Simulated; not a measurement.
Values are calculated unless marked as measured or tabulated.
Species: Lr11+. Configuration: [Rn] 5f6. Level of theory: scalar-relativistic Kohn-Sham, PBE, spin-unpolarised, spherical densities, point nucleus (a radial shooting solver on a logarithmic mesh with Libxc functionals).

Radial electron density D(r) = 4 pi r^2 rho(r):

r (bohr),D(r) (e/bohr)
0.0007472,30.34
0.0009966,42.02
0.001319,56.69
0.001759,75.36
0.002327,96.44
0.003104,119.3
0.004107,139.4
0.005477,152.9
0.007247,155.0
0.009666,145.9
0.01289,134.6
0.01706,138.2
0.02275,167.1
0.0301,202.1
0.04015,205.9
0.05312,176.0
0.07085,171.4
0.09375,203.4
0.125,184.1
0.1654,135.5
0.2207,151.2
0.292,136.4
0.3894,72.41
0.5152,56.63
0.6872,45.20
0.9093,26.12
1.213,14.11
1.605,4.518
2.14,0.4934
2.832,0.01470

D(r) has 4 maxima, at r = 0.00658, 0.0356, 0.102, 0.243 bohr, and minima at 0.0143, 0.0628, 0.175 bohr, inside which lie 1.81, 10.63, 30.11 electrons.

Run time: the calculation behind this took 0.18 s of wall time on one thread (processor not recorded).
